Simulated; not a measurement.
Results at the PBE0-D4/def2-TZVP geometry: size of the dipole moment (ωB97M-V/def2-TZVPP) 0.46 D; ideal-gas entropy at 298 K and 1 bar (rigid rotor, harmonic PBE0-D4/def2-TZVP) 334 J/(mol·K); size of the dipole moment (B3LYP/def2-TZVPP) 0.41 D.

Each molecule was computed in one conformer, which needn't be the lowest.

Q: Which molecule gave them?
A. `[CH3][AlH][BH]O`
B. `C=C1[NH][AlH][CH2]O1`
C. `SCC1BS1`
D. `B1[CH2][GeH2][O]1`

A: C. The others give `C=C1[NH][AlH][CH2]O1`: 3.25, 333, 3.09; `B1[CH2][GeH2][O]1`: 2.40, 301, 2.36; `[CH3][AlH][BH]O`: 1.75, 353, 1.71.

B3LYP here is the variant with VWN-RPA as its local correlation; programs differ in this.

Wall-clock times of runs on species here: PBE0-D4/def2-TZVP vibrational analysis (4 runs), 2.4 to 4 min each. They ran on 2 to 4 threads of Arm Neoverse V1 or Arm Neoverse V2. Shared hosts; development build.
